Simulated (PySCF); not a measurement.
CH₃, charge +1, singlet, geometry from GFN2-xTB (a state made from the parent by changing its charge).

PySCF was given this input:
```python
from pyscf import gto, scf, dft

mol = gto.Mole()
mol.atom = '''
    C     0.000000    0.000000    0.000000
    H    -0.029199    1.102235   -0.007533
    H     0.969176   -0.525803    0.007720
    H    -0.939977   -0.576432   -0.000187
'''
mol.basis = 'def2-svp'
mol.charge = 1
mol.spin = 0
mol.verbose = 4
mol.build()

mf = dft.RKS(mol)
mf.xc = 'wb97x_v'
mf = mf.density_fit(auxbasis='def2-universal-jkfit')
mf.kernel()
```

Task: Predict the Mulliken (on the basis functions themselves) charges in atom order from DF-WB97X-V/def2-SVP in PySCF.

Result: C1 0.31, H2 0.23, H3 0.23, H4 0.23

Task: Give the HOMO energy at the level DF-WB97X-V/def2-SVP.

Result: -24.22 eV

Task: Predict the total energy from DF-WB97X-V/def2-SVP.

Result: -39.4334 Eh

Task: What HOMO-LUMO gap does DF-WB97X-V/def2-SVP give?

Result: 13.98 eV

Task: What number of basis functions does DF-WB97X-V/def2-SVP give?

Result: 29

Task: Estimate the nuclear repulsion energy that DF-WB97X-V/def2-SVP returns for this input.

Result: 9.4697 Eh

Task: Roughly what does it cost on one core?

Result: roughly 28 core-seconds.
